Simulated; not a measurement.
Reactions of BGaH₅N (`B[NH][GaH2]`).

Gas-phase electronic energies from the program, PBE0-D4/def2-TZVP geometries. CBS: MP2 limit from def2 TZ/QZ plus the TZ coupled-cluster correction, frozen cores. This one scheme is used for every species, atoms too. DFT in def2-TZVPP. No spin–orbit coupling; open shells (•) take unrestricted orbitals. Spin–orbit coupling would lower the free atoms: a little for B; clearly for Ga. def2 core potentials past Kr. For Ga, Sb outer-core shells are correlated without core-valence functions, so the limit isn't a true one: a few kJ/mol of doubt a bond, and 10 to 20 or more in all where bonds break to atoms. Scalar relativity is left out up to krypton. Each species was taken in one conformer, which may not be the lowest. Close contacts that the SMILES don't draw, and that count in the energies: Ga···O 2.20 Å in `O[Si](O)(O)[O][GaH2]`; Ga···S 2.70 Å in `N[SiH](S)[GaH2]`; Ga···O 2.21 Å in `OC[CH2][GaH2]`.

```
                                                              reaction  CCSD/CBS(def2) (kJ/mol)  PBE-D4 (kJ/mol)  r2SCAN-D4 (kJ/mol)
    `B[NH][GaH2]` + `[SiH3][O][SbH2]` → `[GaH2][O][SbH2]` + `BN[SiH3]`                       27               16                  21
        `B[NH][GaH2]` + `O[Si](O)(O)O` → `O[Si](O)(O)[O][GaH2]` + `BN`                      -50              -54                 -60
`B[NH][GaH2]` + `O[SiH](O)[SiH3]` → `BO[SiH](O)[SiH3]` + `[NH2][GaH2]`                       -6                0                  -4
                `B[NH][GaH2]` + `O[SiH3]` → `BO[SiH3]` + `[NH2][GaH2]`                       -7               -3                  -6
    `B[NH][GaH2]` + `N[SiH]([SiH3])S` → `N[SiH](S)[GaH2]` + `BN[SiH3]`                      -11              -18                 -19
                        `B[NH][GaH2]` + `CCO` → `OC[CH2][GaH2]` + `BN`                       32               26                  27
                                  `B[NH][GaH2]` → `[GaH2]`• + `B[NH]`•                      445              402                 400
                        `B[NH][GaH2]` + `OCF` → `BOCF` + `[NH2][GaH2]`                       -3                1                  -2
    `B[NH][GaH2]` + `CN(C)[SiH](C)C` → `C[N](C)[GaH2]` + `BN[SiH](C)C`                      -14              -18                 -17
                                  `B[NH][GaH2]` → B• + Ga• + 5 H• + N•                     2472             2514                2505
```

(1) Give the CCSD(T)/CBS values in the same order. (An estimate is asked.)

Largest T1 diagnostic: 0.030, for `B[NH]`•, so its coupled-cluster energy is less sure.

Answers

(1) Computed: 25, -52, -5, -6, -14, 30, 453, -3, -15, 2501 kJ/mol.

Wall-clock times of runs on species here (3 to 19 atoms): PBE-D4/def2-TZVPP single point (23 runs), 0.4 to 8.5 s each on 2 to 4 threads, plus one NVIDIA H100 GPU for 2 of the runs; r2SCAN-D4/def2-TZVPP single point (23 runs), 0.7 to 15 s each on 2 to 4 threads, plus one NVIDIA H100 GPU for 2 of the runs; CCSD(T)/def2-TZVPP single point (23 runs), 2.1 s to 12 min each on 2 to 4 threads, plus one NVIDIA H100 GPU for 5 of the runs; PBE0-D4/def2-TZVP vibrational analysis (20 runs), 9 s to 4.1 min each on 2 to 4 threads, plus one NVIDIA H100 GPU for 3 of the runs. They ran on various AMD EPYC, Arm Neoverse and Intel Xeon processors (where recorded). Some hosts and some GPUs were shared, so the times are rough. The program was a development build.
